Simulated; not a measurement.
Program: an electronic-structure code. Geometries: PBE0-D4/def2-TZVP. ΔE: electronic, gas phase. CBS: MP2 limit from def2 TZ/QZ plus the TZ coupled-cluster correction, frozen cores. Functionals use def2-TZVPP. One conformer a species, not always the lowest.

Consider the formal exchange of groups at a B–C bond: `CBC` + `CC(C)[O][AlH][F]` → `C[BH][AlH][F]` + `COC(C)C`.

```csv
level,ΔE (kJ/mol)
B97M-V,273.0
BHLYP-D4,274.1
BHLYP,272.5
LC-ωPBE,265.4
```

Task: What does CCSD(T)/CBS give? (An estimate is asked.)

Result: the program gave: +269.0 kJ/mol. The listed levels differ from it by 4.0, 5.1, 3.5, -3.6 kJ/mol.

Task: What do rigid-rotor, harmonic-oscillator terms from PBE0-D4/def2-TZVP frequencies (298.15 K, 1 bar) make of the CCSD(T)/CBS value? (Estimate.)

Result: the program gave: ΔZPE = +2.4 kJ/mol, ΔH = +270.9 kJ/mol, ΔS = -1 J/(mol·K), ΔG = +271.3 kJ/mol. Modes under 50 cm⁻¹ make the entropy rough.

Largest T1 diagnostic among the species: 0.012.

At CCSD(T), def2-SVP lies −11.1 kJ/mol from the extrapolated value and def2-TZVPP −2.2 kJ/mol. From BLYP to BHLYP (50 % exact exchange), in def2-TZVPP and without D4, ΔE moves by +10.3 kJ/mol. Leaving LDA and LC-ωPBE aside and taking each functional with its dispersion term where it has one, the values, not all of them listed here, spread over 23.3 kJ/mol, from revPBE-D4 to r2SCAN0-D4. LDA lies +6.7 kJ/mol from PBE without D4.

CCSD(T)/CBS has its own doubt, a few kJ/mol and more with outer-core shells, so smaller differences from it don't rank the levels.

Wall-clock times of runs on species here (9 to 15 atoms): revPBE-D4/def2-TZVPP single point (4 runs), 1.8 to 2.8 s each on 2 to 4 threads, plus one NVIDIA H100 GPU for one of the runs; PBE0-D4/def2-TZVP vibrational analysis (4 runs), 88 s to 3.2 min each on 2 to 4 threads, plus one NVIDIA H100 GPU for one of the runs. They ran on AMD EPYC 7R13 or Arm Neoverse V2 (where recorded). Some hosts and some GPUs were shared, and the program was a development build.
